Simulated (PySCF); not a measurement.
Cards and structures have been mixed up. Pair them.

Structures:
1. `C=C(C)C#CC[SiH3]`
2. `[PH3]->[Fe](<-[PH3])(<-[PH3])([Cl])([Cl])[Cl]` [sextet]
3. `C(=S)=[C]` [triplet]
4. `C#CCN1C=C(F)C=C1F`
5. `CC1(C)[C@@H]2CC=C(C=O)[C@H]1C2`
6. `[NH]=[Ta]([OH])([OH])[OH]`

Card P (geometry GFN2-xTB):
- Rotational constants A, B, C: 5.358, 0.778, 0.752 GHz
- Static isotropic polarisability (PBE0/def2-SVPD): 105.7 au
- HOMO energy (PBE0/def2-SVPD): -6.49 eV
- Isotropic shieldings of nuclei other than C and H, by class (GIAO PBE0/pcSseg-1): 419 (1 Si) ppm
- Strongest line among the 8 lowest singlet transitions (TDDFT PBE0/def2-SVPD): S2 at 5.43 eV (228 nm, f = 0.290)

Card Q (geometry PBE0-D3(BJ)/def2-SVP):
- Rotational constant B (linear): 6.440 GHz
- Largest isotropic hyperfine couplings (means over sets of like nuclei) (unrestricted B3LYP/IGLO-III, mean-field spin–orbit): 13C +24.3, 33S +12.6, 13C -10.1 MHz
- Point group: C∞v
- Isotropic g value (unrestricted B3LYP/IGLO-III, mean-field spin–orbit): 2.00331
- Dipole moment (PBE0-D3(BJ)/def2-SVP): 2.99 D

Card R (geometry PBE0-D3(BJ)/def2-SVP):
- Rotational constants A, B, C: 3.167, 3.159, 2.835 GHz
- Static isotropic polarisability (PBE0/def2-SVPD): 60.5 au
- Lowest singlet excitation (TDDFT PBE0/def2-SVPD): 5.92 eV (210 nm, f = 0.000)
- Dipole moment (PBE0/def2-SVPD): 1.97 D
- Strongest line among the 10 lowest singlet transitions (TDDFT PBE0/def2-SVPD): S4/S5 at 6.37 eV (195 nm, f = 0.067 summed over these states)
- Vertical ionisation energy (ΔSCF PBE0/def2-SVPD): 9.79 eV
- HOMO energy (PBE0/def2-SVPD): -7.81 eV

Card S (geometry PBE0-D3(BJ)/def2-SVP):
- Rotational constants A, B, C: 2.168, 0.926, 0.719 GHz
- Static isotropic polarisability (B3LYP/def2-SVPD): 86.2 au
- Point group: C1
- Lowest singlet excitation (TDDFT B3LYP/def2-SVPD): 5.25 eV (236 nm, f = 0.008)
- Strongest line among the 6 lowest singlet transitions (TDDFT B3LYP/def2-SVPD): S4 at 6.12 eV (203 nm, f = 0.051)

Card T (geometry PBE0-D3(BJ)/def2-SVP):
* Rotational constants A, B, C: 1.671, 0.973, 0.844 GHz
* Static isotropic polarisability (B3LYP/def2-SVPD): 116.8 au
* HOMO energy (B3LYP/def2-SVPD): -7.12 eV
* 13C chemical shifts (computed TMS as zero) by class (GIAO PBE0/pcSseg-1): 192.1 (1 C), 159.9 (1 C), 155.5 (1 C), 41.5 (1 C), 37.8 (1 C), 37.1 (1 C), 36.2 (1 C), 32.3 (1 C), 26.8 (1 C), 21.6 (1 C) ppm
* Strongest line among the 10 lowest singlet transitions (TDDFT B3LYP/def2-SVPD): S2 at 5.04 eV (246 nm, f = 0.150)
* Isotropic shieldings of nuclei other than C and H, by class (GIAO PBE0/pcSseg-1): -326 (1 O) ppm

Card U (geometry PBE0-D3(BJ)/def2-SVP):
- Rotational constants A, B, C: 0.642, 0.639, 0.529 GHz
- Dipole moment (PBE0-D3(BJ)/def2-SVP): 7.74 D
- Largest isotropic hyperfine couplings (means over sets of like nuclei) (unrestricted PBE0/IGLO-III on Cl P, def2-TZVP with a decontracted core on Fe, pcH-1 on H, mean-field spin–orbit): 31P +117.6 (×3), 57Fe -18.1, 35Cl +7.3 (×3), 1H +0.7 (×9) MHz
- Point group: Cs
- Isotropic g value (unrestricted PBE0/IGLO-III on Cl P, def2-TZVP with a decontracted core on Fe, pcH-1 on H, mean-field spin–orbit): 2.0146

Species are written as SMILES; each is one conformer at its optimised geometry, gas phase (atoms past krypton carry core potentials, spin–orbit coupling is left out); the electronic structure was computed with PySCF and density fitting. Hyperfine couplings of like nuclei are means over topologically equivalent atoms, whose single values can differ widely in one geometry; on GFN2-xTB geometries they can lie far from the values at a DFT minimum. NMR classes are plain means over equivalent atoms (diastereotopic ones count apart unless rotation or inversion swaps them), as if these changed places fast.

Which card belongs to which structure?

P = 1, Q = 3, R = 6, S = 4, T = 5, U = 2. What ties each card to its structure:
- 1 (card P), C6H10Si, monoisotopic mass 110.1 u, 7 heavy atoms: an asymmetric top with C = 0.752 GHz; polarisability 105.7 au for 60 electrons.
- 2 (card U), Cl3FeH9P3, monoisotopic mass 262.8 u, 7 heavy atoms: point group Cs; an asymmetric top with C = 0.529 GHz, the lowest such constant on the cards; dipole 7.74 D; an open shell with its largest isotropic coupling to 31P.
- 3 (card Q), C2S, monoisotopic mass 56.0 u, 3 heavy atoms: point group C∞v; a linear rotor with B = 6.440 GHz, the highest such constant on the cards; dipole 2.99 D; an open shell with its largest isotropic coupling to 13C.
- 4 (card S), C7H5F2N, monoisotopic mass 141.0 u, 10 heavy atoms: an asymmetric top with C = 0.719 GHz; polarisability 86.2 au for 72 electrons.
- 5 (card T), C10H14O, monoisotopic mass 150.1 u, 11 heavy atoms: 10 C in 10 classes; the least shielded carbon (192.1 ppm) is an aldehyde carbon; an asymmetric top with C = 0.844 GHz; polarisability 116.8 au for 82 electrons.
- 6 (card R), H4NO3Ta, monoisotopic mass 247.0 u, 5 heavy atoms: an oblate symmetric top (constants that symmetry makes equal differ by optimisation noise) with C = 2.835 GHz; polarisability 60.5 au for 108 electrons; dipole 1.97 D.

Time and hardware: 13 timed runs behind this (inputs of 3 to 25 atoms) needed 4.9 s to 19 min of wall time each (median 93 s), on one thread of various Arm Neoverse and Intel Xeon processors (where recorded). For example: TDDFT PBE0/def2-SVPD (2 runs, 9 to 17 atoms), 42 s to 2.4 min each; PBE0-D3(BJ)/def2-SVP geometry optimisation (5 runs, 3 to 25 atoms), 4.9 s to 18 min each; PBE0/pcSseg-1 NMR shielding (2 runs, 17 to 25 atoms), 64 s to 2.1 min each; TDDFT B3LYP/def2-SVPD (2 runs, 15 to 25 atoms), 77 s to 2.2 min each. This isn't a like-for-like benchmark. Some hosts were shared with other jobs.
